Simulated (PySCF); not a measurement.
PySCF input for GaClBr2, SMILES [Cl][Ga]([Br])[Br], PBE/def2-TZVP. Coordinates come from a PBE0-D3(BJ)/def2-SVP optimisation. The structure was generated by enumeration; whether it is a known compound was not checked.

```python
import numpy as np
from pyscf import gto, scf, dft, lo
from pyscf.data import radii
from pyscf.prop.polarizability import rks as pol

mol = gto.M(
    atom='''
    Ga    0.00000000    0.00000000    0.35457827
    Cl    0.00000000    0.00000000    2.48134793
    Br    0.00000000    1.96692702   -0.75964059
    Br    0.00000000   -1.96692702   -0.75964059
    ''',
    basis='def2-TZVP',
    charge=0,
    spin=0,
    symmetry=True,
    max_memory=1600,
    verbose=4,
)
mf = dft.RKS(mol, xc='pbe').density_fit(auxbasis='def2-universal-jkfit')
mf.grids.level = 3
mf.conv_tol = 1e-10
mf.max_cycle = 100
mf.kernel()
mf.analyze()

# [left out here: the lines that compute and print the populations, bond orders and multipoles]
```

Program output:

```
PySCF version 2.14.0

[INPUT] verbose = 4
[INPUT] num. atoms = 4
[INPUT] num. electrons = 118
[INPUT] charge = 0
[INPUT] spin (= nelec alpha-beta = 2S) = 0
[INPUT] symmetry True subgroup None
[INPUT] Mole.unit = angstrom
[INPUT] Symbol           X                Y                Z      unit          X                Y                Z       unit  Magmom
[INPUT]  1 Ga     0.000000000000   0.000000000000   0.354578270000 AA    0.000000000000   0.000000000000   0.670055820022 Bohr   0.0
[INPUT]  2 Cl     0.000000000000   0.000000000000   2.481347930000 AA    0.000000000000   0.000000000000   4.689068007456 Bohr   0.0
[INPUT]  3 Br     0.000000000000   1.966927020000  -0.759640590000 AA    0.000000000000   3.716953374807  -1.435512668203 Bohr   0.0
[INPUT]  4 Br     0.000000000000  -1.966927020000  -0.759640590000 AA    0.000000000000  -3.716953374807  -1.435512668203 Bohr   0.0

nuclear repulsion = 969.985420556793
point group symmetry = C2v
symmetry origin: [ 0.00000000e+00  0.00000000e+00 -1.92175532e-09]
symmetry axis x: [-1. -0. -0.]
symmetry axis y: [0. 1. 0.]
symmetry axis z: [0. 0. 1.]
num. orbitals of irrep A1 = 69
num. orbitals of irrep A2 = 24
num. orbitals of irrep B1 = 36
num. orbitals of irrep B2 = 52
number of shells = 61
number of NR pGTOs = 369
number of NR cGTOs = 181
basis = def2-TZVP
ecp = {}


******** <class 'pyscf.df.df_jk.DFSymAdaptedRKS'> ********
method = DFSymAdaptedRKS
initial guess = minao
damping factor = 0
level_shift factor = 0
DIIS = <class 'pyscf.scf.diis.CDIIS'>
diis_start_cycle = 1
diis_space = 8
diis_damp = 0
SCF conv_tol = 1e-10
SCF conv_tol_grad = None
SCF max_cycles = 100
direct_scf = False
XC library pyscf.dft.libxc version 7.1.2
    S. Lehtola, C. Steigemann, M. J. T. Oliveira, and M. A. L. Marques,  SoftwareX 7, 1–5 (2018)
XC functionals = pbe
    J. P. Perdew, K. Burke, and M. Ernzerhof,  Phys. Rev. Lett. 77, 3865 (1996)
    J. P. Perdew, K. Burke, and M. Ernzerhof,  Phys. Rev. Lett. 78, 1396 (1997)
[...]
MO #107 (A2 #13), energy= 0.963483229632069 occ= 0
MO #108 (A1 #44), energy= 0.967838769054083 occ= 0
MO #109 (B1 #21), energy= 1.01393363477025 occ= 0
MO #110 (B2 #32), energy= 1.01787775729355 occ= 0
MO #111 (A1 #45), energy= 1.04580962918221 occ= 0
MO #112 (A2 #14), energy= 1.27006526113782 occ= 0
MO #113 (B1 #22), energy= 1.27499902275319 occ= 0
MO #114 (B2 #33), energy= 1.28370984236816 occ= 0
MO #115 (A1 #46), energy= 1.28727527613654 occ= 0
MO #116 (B1 #23), energy= 1.32745392816494 occ= 0
MO #117 (A2 #15), energy= 1.33472627259051 occ= 0
MO #118 (B2 #34), energy= 1.38077470500316 occ= 0
MO #119 (A1 #47), energy= 1.39112821920214 occ= 0
MO #120 (B2 #35), energy= 1.39343042877586 occ= 0
MO #121 (B2 #36), energy= 1.43436707980233 occ= 0
MO #122 (A2 #16), energy= 1.43438860160794 occ= 0
MO #123 (B1 #24), energy= 1.43774660814528 occ= 0
MO #124 (A1 #48), energy= 1.44145814996352 occ= 0
MO #125 (A2 #17), energy= 1.45307928882659 occ= 0
MO #126 (A1 #49), energy= 1.47542889617285 occ= 0
MO #127 (A1 #50), energy= 1.50966316607424 occ= 0
MO #128 (B2 #37), energy= 1.51474970082201 occ= 0
MO #129 (A2 #18), energy= 1.52051388385597 occ= 0
MO #130 (B1 #25), energy= 1.52357450774346 occ= 0
MO #131 (A1 #51), energy= 1.54647504090986 occ= 0
MO #132 (B2 #38), energy= 1.55063174088211 occ= 0
MO #133 (B1 #26), energy= 1.55076236283007 occ= 0
MO #134 (A1 #52), energy= 1.58182008066415 occ= 0
MO #135 (B2 #39), energy= 1.59690917174973 occ= 0
MO #136 (A1 #53), energy= 1.68767126201077 occ= 0
MO #137 (A2 #19), energy= 1.68817598836838 occ= 0
MO #138 (B1 #27), energy= 1.70822345573695 occ= 0
MO #139 (B2 #40), energy= 1.76581266673731 occ= 0
MO #140 (A2 #20), energy= 1.76663489690513 occ= 0
MO #141 (B1 #28), energy= 1.76845597207086 occ= 0
MO #142 (A1 #54), energy= 1.77243641965026 occ= 0
MO #143 (A1 #55), energy= 1.79792213982167 occ= 0
MO #144 (A1 #56), energy= 1.84322162278303 occ= 0
MO #145 (B2 #41), energy= 1.93203784622605 occ= 0
MO #146 (B2 #42), energy= 1.99166661781929 occ= 0
MO #147 (B1 #29), energy= 1.99256221174693 occ= 0
MO #148 (B2 #43), energy= 2.01763323697457 occ= 0
MO #149 (A2 #21), energy= 2.05459877468203 occ= 0
MO #150 (A1 #57), energy= 2.08393151216302 occ= 0
MO #151 (A1 #58), energy= 2.09236195014599 occ= 0
MO #152 (B1 #30), energy= 2.1189413217975 occ= 0
MO #153 (B2 #44), energy= 2.15505185144315 occ= 0
MO #154 (B1 #31), energy= 2.16677105275573 occ= 0
MO #155 (A1 #59), energy= 2.21826794358734 occ= 0
MO #156 (A2 #22), energy= 2.25004733016274 occ= 0
MO #157 (A1 #60), energy= 2.32433674237461 occ= 0
MO #158 (B2 #45), energy= 2.32490778347794 occ= 0
MO #159 (B1 #32), energy= 2.38879168337023 occ= 0
MO #160 (B2 #46), energy= 2.51443558258824 occ= 0
MO #161 (A1 #61), energy= 2.69750885157213 occ= 0
MO #162 (B1 #33), energy= 3.10015330358812 occ= 0
MO #163 (B2 #47), energy= 3.72201311519388 occ= 0
MO #164 (A1 #62), energy= 3.81866520555805 occ= 0
MO #165 (A2 #23), energy= 3.87145594842914 occ= 0
MO #166 (B1 #34), energy= 3.87642532524409 occ= 0
MO #167 (B2 #48), energy= 3.88967025144268 occ= 0
MO #168 (A1 #63), energy= 3.8914214954825 occ= 0
MO #169 (B1 #35), energy= 3.94844971098443 occ= 0
MO #170 (A2 #24), energy= 3.97203002485767 occ= 0
MO #171 (B2 #49), energy= 4.03899248602955 occ= 0
MO #172 (A1 #64), energy= 4.04567847400545 occ= 0
MO #173 (A1 #65), energy= 4.23163227710156 occ= 0
MO #174 (B2 #50), energy= 4.34524910885622 occ= 0
MO #175 (A1 #66), energy= 5.10575238677499 occ= 0
MO #176 (B2 #51), energy= 7.20988811410934 occ= 0
MO #177 (A1 #67), energy= 7.3030309266264 occ= 0
MO #178 (B1 #36), energy= 10.5210734613531 occ= 0
MO #179 (B2 #52), energy= 10.5411730214086 occ= 0
MO #180 (A1 #68), energy= 10.8386284870915 occ= 0
MO #181 (A1 #69), energy= 24.6526886583917 occ= 0
 ** Mulliken pop on meta-lowdin orthogonal AOs  **
 ** Mulliken pop  **
pop of  0 Ga 1s           1.99997
pop of  0 Ga 2s           1.99959
pop of  0 Ga 3s           1.99663
pop of  0 Ga 4s           0.94603
pop of  0 Ga 5s           0.01594
pop of  0 Ga 6s           0.00104
pop of  0 Ga 2px          1.99995
pop of  0 Ga 2py          1.99995
pop of  0 Ga 2pz          1.99995
pop of  0 Ga 3px          1.99987
pop of  0 Ga 3py          1.99983
pop of  0 Ga 3pz          1.99983
pop of  0 Ga 4px          0.37108
pop of  0 Ga 4py          0.51523
pop of  0 Ga 4pz          0.51813
pop of  0 Ga 5px          0.00376
pop of  0 Ga 5py          0.01833
pop of  0 Ga 5pz          0.01793
pop of  0 Ga 6px          0.00024
pop of  0 Ga 6py          0.00050
pop of  0 Ga 6pz          0.00041
pop of  0 Ga 3dxy         1.99863
pop of  0 Ga 3dyz         1.99778
pop of  0 Ga 3dz^2        1.99739
pop of  0 Ga 3dxz         1.99866
pop of  0 Ga 3dx2-y2      1.99755
pop of  0 Ga 4dxy         0.00303
pop of  0 Ga 4dyz         0.00394
pop of  0 Ga 4dz^2        0.00305
pop of  0 Ga 4dxz         0.00314
pop of  0 Ga 4dx2-y2      0.00185
pop of  0 Ga 5dxy         0.00238
pop of  0 Ga 5dyz         0.00115
pop of  0 Ga 5dz^2        0.00097
pop of  0 Ga 5dxz         0.00231
pop of  0 Ga 5dx2-y2      0.00102
pop of  0 Ga 6dxy         0.00032
pop of  0 Ga 6dyz         0.00120
pop of  0 Ga 6dz^2        0.00092
pop of  0 Ga 6dxz         0.00035
pop of  0 Ga 6dx2-y2      0.00052
pop of  0 Ga 4f-3         0.00092
pop of  0 Ga 4f-2         0.00042
pop of  0 Ga 4f-1         0.00154
pop of  0 Ga 4f+0         0.00196
pop of  0 Ga 4f+1         0.00079
pop of  0 Ga 4f+2         0.00163
pop of  0 Ga 4f+3         0.00103
pop of  1 Cl 1s           1.99999
pop of  1 Cl 2s           1.99964
pop of  1 Cl 3s           1.84759
pop of  1 Cl 4s           0.00150
pop of  1 Cl 5s           0.00020
pop of  1 Cl 2px          1.99989
pop of  1 Cl 2py          1.99990
pop of  1 Cl 2pz          1.99987
pop of  1 Cl 3px          1.87220
pop of  1 Cl 3py          1.92340
pop of  1 Cl 3pz          1.55800
pop of  1 Cl 4px          0.00056
pop of  1 Cl 4py          0.00116
pop of  1 Cl 4pz          0.00146
pop of  1 Cl 5px          0.00012
pop of  1 Cl 5py          0.00013
pop of  1 Cl 5pz          0.00028
pop of  1 Cl 6px          0.00005
pop of  1 Cl 6py          0.00011
pop of  1 Cl 6pz          0.00004
pop of  1 Cl 3dxy         0.00004
pop of  1 Cl 3dyz         0.00275
pop of  1 Cl 3dz^2        0.00835
pop of  1 Cl 3dxz         0.00311
pop of  1 Cl 3dx2-y2      0.00006
pop of  1 Cl 4dxy         0.00001
pop of  1 Cl 4dyz         0.00017
pop of  1 Cl 4dz^2        0.00050
pop of  1 Cl 4dxz         0.00021
pop of  1 Cl 4dx2-y2      0.00001
pop of  1 Cl 4f-3         0.00000
pop of  1 Cl 4f-2         0.00001
pop of  1 Cl 4f-1         0.00022
pop of  1 Cl 4f+0         0.00060
pop of  1 Cl 4f+1         0.00023
pop of  1 Cl 4f+2         0.00001
pop of  1 Cl 4f+3         0.00000
pop of  2 Br 1s           1.99997
pop of  2 Br 2s           1.99923
pop of  2 Br 3s           1.99880
pop of  2 Br 4s           1.89392
pop of  2 Br 5s           0.00174
pop of  2 Br 6s           0.00184
pop of  2 Br 2px          1.99998
pop of  2 Br 2py          1.99998
pop of  2 Br 2pz          1.99998
pop of  2 Br 3px          1.99973
pop of  2 Br 3py          1.99967
pop of  2 Br 3pz          1.99972
pop of  2 Br 4px          1.86472
pop of  2 Br 4py          1.58151
pop of  2 Br 4pz          1.81348
pop of  2 Br 5px          0.00063
pop of  2 Br 5py          0.00176
pop of  2 Br 5pz          0.00134
pop of  2 Br 6px          0.00022
pop of  2 Br 6py          0.00036
pop of  2 Br 6pz          0.00032
pop of  2 Br 3dxy         1.99987
pop of  2 Br 3dyz         1.99986
pop of  2 Br 3dz^2        1.99988
pop of  2 Br 3dxz         1.99989
pop of  2 Br 3dx2-y2      1.99987
pop of  2 Br 4dxy         0.00228
pop of  2 Br 4dyz         0.00508
pop of  2 Br 4dz^2        0.00158
pop of  2 Br 4dxz         0.00081
pop of  2 Br 4dx2-y2      0.00364
pop of  2 Br 5dxy         0.00021
pop of  2 Br 5dyz         0.00043
pop of  2 Br 5dz^2        0.00016
pop of  2 Br 5dxz         0.00009
pop of  2 Br 5dx2-y2      0.00032
pop of  2 Br 6dxy         0.00001
pop of  2 Br 6dyz         0.00002
pop of  2 Br 6dz^2        0.00001
pop of  2 Br 6dxz         0.00001
pop of  2 Br 6dx2-y2      0.00002
pop of  2 Br 4f-3         0.00024
pop of  2 Br 4f-2         0.00018
pop of  2 Br 4f-1         0.00030
pop of  2 Br 4f+0         0.00021
pop of  2 Br 4f+1         0.00000
pop of  2 Br 4f+2         0.00046
pop of  2 Br 4f+3         0.00019
pop of  3 Br 1s           1.99997
pop of  3 Br 2s           1.99923
pop of  3 Br 3s           1.99880
pop of  3 Br 4s           1.89392
pop of  3 Br 5s           0.00174
pop of  3 Br 6s           0.00184
pop of  3 Br 2px          1.99998
pop of  3 Br 2py          1.99998
pop of  3 Br 2pz          1.99998
pop of  3 Br 3px          1.99973
pop of  3 Br 3py          1.99967
pop of  3 Br 3pz          1.99972
pop of  3 Br 4px          1.86472
pop of  3 Br 4py          1.58151
pop of  3 Br 4pz          1.81348
pop of  3 Br 5px          0.00063
pop of  3 Br 5py          0.00176
pop of  3 Br 5pz          0.00134
pop of  3 Br 6px          0.00022
pop of  3 Br 6py          0.00036
pop of  3 Br 6pz          0.00032
pop of  3 Br 3dxy         1.99987
pop of  3 Br 3dyz         1.99986
pop of  3 Br 3dz^2        1.99988
pop of  3 Br 3dxz         1.99989
pop of  3 Br 3dx2-y2      1.99987
pop of  3 Br 4dxy         0.00228
pop of  3 Br 4dyz         0.00508
pop of  3 Br 4dz^2        0.00158
pop of  3 Br 4dxz         0.00081
pop of  3 Br 4dx2-y2      0.00364
pop of  3 Br 5dxy         0.00021
pop of  3 Br 5dyz         0.00043
pop of  3 Br 5dz^2        0.00016
pop of  3 Br 5dxz         0.00009
pop of  3 Br 5dx2-y2      0.00032
pop of  3 Br 6dxy         0.00001
pop of  3 Br 6dyz         0.00002
pop of  3 Br 6dz^2        0.00001
pop of  3 Br 6dxz         0.00001
pop of  3 Br 6dx2-y2      0.00002
pop of  3 Br 4f-3         0.00024
pop of  3 Br 4f-2         0.00018
pop of  3 Br 4f-1         0.00030
pop of  3 Br 4f+0         0.00021
pop of  3 Br 4f+1         0.00000
pop of  3 Br 4f+2         0.00046
pop of  3 Br 4f+3         0.00019
 [note: PySCF takes these on meta-Lowdin orbitals]
 ** Mulliken atomic charges  **
charge of    0Ga =      0.57140
charge of    1Cl =     -0.22236
charge of    2Br =     -0.17452
charge of    3Br =     -0.17452
Dipole moment(X, Y, Z, Debye):  0.00000,  0.00000, -0.34539
Mulliken charges [ 0.528 -0.188 -0.17  -0.17 ] spin [0. 0. 0. 0.]
lowdin charges [-0.7276  0.2384  0.2446  0.2446] spin [0. 0. 0. 0.]
meta_lowdin charges [ 0.5714 -0.2224 -0.1745 -0.1745] spin [0. 0. 0. 0.]
IAO charges [ 0.5939 -0.249  -0.1725 -0.1725] spin [0. 0. 0. 0.]
bond order Ga1-Cl2: Mayer 1.170, Wiberg (Lowdin) 1.897
bond order Ga1-Br3: Mayer 1.158, Wiberg (Lowdin) 1.912
bond order Ga1-Br4: Mayer 1.158, Wiberg (Lowdin) 1.912
dipole / D [ 0.     -0.     -0.3454] traceless quadrupole (Buckingham) / D A [[ 3.8026  0.      0.    ]
 [ 0.     -0.6058 -0.    ]
 [ 0.     -0.     -3.1968]]
ESP charges [ 0.3815 -0.1507 -0.1154 -0.1154]
Isotropic polarizability 80.6782387011
Polarizability anisotropy 40.2525974047
```

Self-consistency was reached.
